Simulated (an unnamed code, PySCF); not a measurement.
Species: CF₂, charge 0, multiplicity 3. 
Geometry from a B3LYP-D3(BJ)/def2-TZVP (unnamed code) optimisation:
```xyz
3

F     -1.1297    -0.2200     0.0141
C     -0.0234     0.4961     0.0204
F      1.1453    -0.1107    -0.0277
```
Charge 0, spin multiplicity 3.

Property: vertical ionisation energy (to the doublet state of charge +1; each state is the SCF solution reached for its spin), in eV. Conventions: valence correlation only, UHF/UKS for unpaired electrons, spin-orbit terms neglected. Non-relativistic. Basis-set limits of correlation are two-point, X^-3; Hartree-Fock from the larger set. [CCSD(T)-MP2]/basis is that difference in the basis named.

```
level                                                          program  vertical ionisation energy (eV)  minus last row
-------------------------------------------------------------  -------  -------------------------------  --------------
HF/aug-cc-pVDZ                                                 unnamed                             9.84            0.30
r2SCAN/def2-TZVPD                                              unnamed                             9.59            0.05
B3LYP/def2-TZVPD                                               unnamed                             9.61            0.07
MP2/aug-cc-pVTZ                                                unnamed                             9.48           -0.06
RI-MP2/aug-cc-pVQZ                                             unnamed                             9.52           -0.02
RI-MP2/CBS(aug-cc-pVTZ,aug-cc-pVQZ)                            unnamed                             9.55            0.01
CCSD/aug-cc-pVDZ                                               unnamed                             9.50           -0.04
CCSD(T)/aug-cc-pVDZ                                            unnamed                             9.36           -0.18
CCSD(T)/aug-cc-pVTZ                                            unnamed                             9.47           -0.07
RI-MP2/CBS(aug-cc-pVTZ,aug-cc-pVQZ)+[CCSD(T)-MP2]/aug-cc-pVTZ  unnamed                             9.54            0.00
```

For comparison, minus the highest occupied orbital energy (PySCF): 4.71 eV at TPSS/def2-TZVPD, 7.80 eV at M06-2X/def2-TZVPD, 7.01 eV at MN15/def2-TZVPD.
